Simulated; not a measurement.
CH6O3Si, closed shell: a relaxation.

in.yaml

```yaml
crystal:
  periodic: [false, false, false]
  atoms:
    - {symbol: Si, position_ang: [-0.715966, -0.324764, 1.281441]}
    - {symbol: O, position_ang: [0.950539, -0.327152, 0.158918]}
    - {symbol: C, position_ang: [1.257639, 0.640111, -0.914832]}
    - {symbol: H, position_ang: [1.081725, -0.139565, 0.976198]}
    - {symbol: O, position_ang: [-1.498268, 0.944724, 0.549239]}
    - {symbol: O, position_ang: [-1.573041, -1.617497, 0.601821]}
    - {symbol: H, position_ang: [0.763260, 0.315015, -1.851689]}
    - {symbol: H, position_ang: [0.904965, 1.625246, -0.634712]}
    - {symbol: H, position_ang: [2.339372, 0.638717, -1.074066]}
    - {symbol: H, position_ang: [-2.240974, 0.717122, -0.013468]}
    - {symbol: H, position_ang: [-1.269251, -2.471957, 0.921150]}
basis:
  gaussian: {orbitals: def2-TZVP}
hamiltonian: {xc: pbe0, dispersion: d4}
relax: {f_tol: 0.005, max_steps: 200}
```

Run by:

```bash
dft run in.yaml --threads 8 --pin off --events-out ev --progress --plain --max-ram 19148MiB
```

What the program printed:

```
Functional definition: PBE0
  name "PBE0"
  cite "Adamo & Barone, J. Chem. Phys. 110, 6158 (1999) doi:10.1063/1.478522"
  cite "Perdew, Burke & Ernzerhof, Phys. Rev. Lett. 77, 3865 (1996) doi:10.1103/PhysRevLett.77.3865"
  parent pbe
  parameter a = 0.25
  parameter kappa = 0.804
  parameter beta = 0.06672455060314922
  exchange = (1 - a)*pbe_x(kappa = kappa, mu = beta*pi^2/3) + a*exact_x
  correlation = pbe_c(beta = beta)
1165 factors; their error is unknown
mean field evaluation 1: about -15134.2874 eV, gradient 8.5e1 eV
mean field evaluation 2: about -15116.5990 eV, gradient 1.3e2 eV
mean field evaluation 4: about -15145.9313 eV, gradient 6.1e0 eV
mean field evaluation 8: about -15146.0385 eV, gradient 4.5e-1 eV
mean field evaluation 16: about -15146.0387 eV, gradient 3.7e-5 eV
mean field -15146.03869869 eV, -556.6066558231 hartree, gradient 3.7e-5 eV, S^2 0.000000; 0 other end points of the search recorded, 0 dependent functions left out
the calculation of the forces begins
reference -15146.03872829 eV, -556.6066569109 hartree; 25, 25 occupied and 172, 172 virtual orbitals, 1165 factors
relax step   1: F+E_penalty+E_count = -15146.21365247 eV  Δ(F+E_penalty+E_count) = +0.000e0 eV  max|allowed force component| = 1.060e1 eV/Å  Δτ_max = 0.0000 Å  (29 SCF iters, accepted)
relax step   2: F+E_penalty+E_count = -15147.07782980 eV  Δ(F+E_penalty+E_count) = -8.642e-1 eV  max|allowed force component| = 1.259e0 eV/Å  Δτ_max = 0.1745 Å  (37 SCF iters, accepted)
relax step   3: F+E_penalty+E_count = -15147.15899801 eV  Δ(F+E_penalty+E_count) = -8.117e-2 eV  max|allowed force component| = 1.150e0 eV/Å  Δτ_max = 0.2000 Å  (31 SCF iters, accepted)
relax step   4: F+E_penalty+E_count = -15147.28474311 eV  Δ(F+E_penalty+E_count) = -1.257e-1 eV  max|allowed force component| = 1.766e0 eV/Å  Δτ_max = 0.1948 Å  (36 SCF iters, accepted)
relax step   5: F+E_penalty+E_count = -15147.37134872 eV  Δ(F+E_penalty+E_count) = -8.661e-2 eV  max|allowed force component| = 6.309e-1 eV/Å  Δτ_max = 0.0603 Å  (33 SCF iters, accepted)
relax step   6: F+E_penalty+E_count = -15147.39191307 eV  Δ(F+E_penalty+E_count) = -2.056e-2 eV  max|allowed force component| = 1.615e-1 eV/Å  Δτ_max = 0.1647 Å  (32 SCF iters, accepted)
relax step   7: F+E_penalty+E_count = -15147.39767921 eV  Δ(F+E_penalty+E_count) = -5.766e-3 eV  max|allowed force component| = 8.236e-2 eV/Å  Δτ_max = 0.0728 Å  (32 SCF iters, accepted)
relax step   8: F+E_penalty+E_count = -15147.40305208 eV  Δ(F+E_penalty+E_count) = -5.373e-3 eV  max|allowed force component| = 1.767e-1 eV/Å  Δτ_max = 0.1171 Å  (31 SCF iters, accepted)
relax step   9: F+E_penalty+E_count = -15147.40825309 eV  Δ(F+E_penalty+E_count) = -5.201e-3 eV  max|allowed force component| = 1.553e-1 eV/Å  Δτ_max = 0.1114 Å  (31 SCF iters, accepted)
relax step  10: F+E_penalty+E_count = -15147.41390823 eV  Δ(F+E_penalty+E_count) = -5.655e-3 eV  max|allowed force component| = 1.829e-1 eV/Å  Δτ_max = 0.1052 Å  (31 SCF iters, accepted)
relax step  11: F+E_penalty+E_count = -15147.41843769 eV  Δ(F+E_penalty+E_count) = -4.529e-3 eV  max|allowed force component| = 1.451e-1 eV/Å  Δτ_max = 0.0832 Å  (32 SCF iters, accepted)
relax step  12: F+E_penalty+E_count = -15147.42092600 eV  Δ(F+E_penalty+E_count) = -2.488e-3 eV  max|allowed force component| = 1.390e-1 eV/Å  Δτ_max = 0.0851 Å  (32 SCF iters, accepted)
relax step  13: F+E_penalty+E_count = -15147.42217403 eV  Δ(F+E_penalty+E_count) = -1.248e-3 eV  max|allowed force component| = 6.277e-2 eV/Å  Δτ_max = 0.0126 Å  (32 SCF iters, accepted)
relax step  14: F+E_penalty+E_count = -15147.42236030 eV  Δ(F+E_penalty+E_count) = -1.863e-4 eV  max|allowed force component| = 4.017e-2 eV/Å  Δτ_max = 0.0076 Å  (32 SCF iters, accepted)
relax step  15: F+E_penalty+E_count = -15147.42243911 eV  Δ(F+E_penalty+E_count) = -7.880e-5 eV  max|allowed force component| = 1.254e-2 eV/Å  Δτ_max = 0.0074 Å  (32 SCF iters, accepted)
relax step  16: F+E_penalty+E_count = -15147.42246567 eV  Δ(F+E_penalty+E_count) = -2.656e-5 eV  max|allowed force component| = 9.947e-3 eV/Å  Δτ_max = 0.0058 Å  (32 SCF iters, accepted)
relax step  17: F+E_penalty+E_count = -15147.42247813 eV  Δ(F+E_penalty+E_count) = -1.246e-5 eV  max|allowed force component| = 8.277e-3 eV/Å  Δτ_max = 0.0036 Å  (33 SCF iters, accepted)
relax step  18: F+E_penalty+E_count = -15147.42248412 eV  Δ(F+E_penalty+E_count) = -5.992e-6 eV  max|allowed force component| = 3.458e-3 eV/Å  Δτ_max = 0.0012 Å  (33 SCF iters, accepted)
Total energy: -15147.42251368 eV, -556.6575100859 hartree
Atom 0 at    -0.928611    -0.463341     1.453219 Å, force    -0.000978     0.001247    -0.000502 eV/Å
Atom 1 at     1.088450    -0.119583     0.496154 Å, force     0.000824    -0.000387     0.003227 eV/Å
Atom 2 at     1.088896     0.412913    -0.827082 Å, force     0.000411     0.000943    -0.002948 eV/Å
Atom 3 at     1.567645     0.471437     1.085941 Å, force    -0.000471    -0.000476    -0.002053 eV/Å
Atom 4 at    -1.518001     0.979989     0.865855 Å, force     0.000191    -0.003458    -0.000666 eV/Å
Atom 5 at    -1.361229    -1.427552     0.142968 Å, force    -0.000117     0.000459     0.000450 eV/Å
Atom 6 at     0.445981    -0.238573    -1.416149 Å, force     0.000633     0.000645     0.000745 eV/Å
Atom 7 at     0.687016     1.428301    -0.844331 Å, force     0.000126    -0.000975     0.000225 eV/Å
Atom 8 at     2.099950     0.399222    -1.239769 Å, force    -0.000768     0.000223     0.000663 eV/Å
Atom 9 at    -1.931287     0.925318    -0.002226 Å, force    -0.000040     0.001895     0.000684 eV/Å
Atom 10 at    -1.238809    -2.368130     0.285420 Å, force     0.000190    -0.000115     0.000176 eV/Å
Dipole moment:     0.525433     0.024025    -0.489912 e Å

[the SCF lines of later steps are left out]
```

Hardware: 8 CPU threads of an Intel Xeon 6975P-C, shared host. Wall time about 17 s.
